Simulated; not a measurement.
Gas-phase electronic energies from the program, PBE0-D4/def2-TZVP geometries. CCSD(T)/CBS adds triple-zeta CCSD(T) − MP2 to the extrapolated MP2 energy (def2 sets, frozen cores). Functionals use def2-TZVPP. For Se outer-core shells are correlated without core-valence functions, which leaves a few kJ/mol of doubt a bond. Scalar relativity is left out up to krypton. One conformer a species, not always the lowest.

Consider the redistribution: `[F][AlH][SeH]` + `CC[SiH2]P` → `[F][AlH][PH2]` + `CC[SiH2][SeH]`.

```csv
level,ΔE (eV)
PBE0-D4,0.30
ωB97X-V,0.30
HF/def2-TZVPP,0.34
HF/def2-QZVPP,0.34
```

What does CCSD(T)/CBS give? (Best estimate.)

The program gave: +0.30 eV. The listed levels differ from it by 0.00, 0.00, 0.04, 0.04 eV.

Largest T1 diagnostic among the species: 0.014.

CCSD(T)/CBS has its own doubt, a few kJ/mol and more with outer-core shells, so smaller differences from it don't rank the levels.

Wall times of runs on species here: CCSD(T)/def2-TZVPP single point (4 runs), 4.8 s to 3.2 min each. They ran on 2 to 4 threads of various AMD EPYC, Arm Neoverse and Intel Xeon processors (where recorded), plus one NVIDIA H100 GPU for one of the runs. Some shared hosts and GPUs; development build.
